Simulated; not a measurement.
A geometry optimisation was started from the structure below. [InHCl3]−, start shape: seesaw, trans Cl/Cl.

```xyz
5

In    -0.3033    -0.2886     0.0000
Cl    -0.3033    -0.2886     2.3497
Cl    -0.3033    -0.2886    -2.3497
Cl     2.0464    -0.2886     0.0000
H     -1.1363     1.1542     0.0000
```
Charge -1, spin multiplicity 1.

The numbers are results of PBE0-D3(BJ)/def2-TZVPD with def2 ECPs, restricted, not measurements.

After 9 energy evaluations the energy has fallen by 40.4 kcal/mol and the intended bonds are there, in a shape that is tetrahedral. The end point (C3v): minimum.

Final geometry:
Bond lengths (Å): In1–Cl2 2.408, In1–Cl3 2.408, In1–Cl4 2.408, In1–H5 1.728; angles (°): Cl2–In1–Cl3 106.2, Cl2–In1–Cl4 106.2, Cl2–In1–H5 112.5, Cl3–In1–Cl4 106.2, Cl3–In1–H5 112.5, Cl4–In1–H5 112.5.

Bonds are judged by distance (1.2 times the sum of covalent radii, 1.32 for bridging hydrogen, 1.5 where pieces are held stiffly; atoms across a flat four-ring of two O, N, S or halogen bridges, and doubly bridged s-block atoms, are not joined).
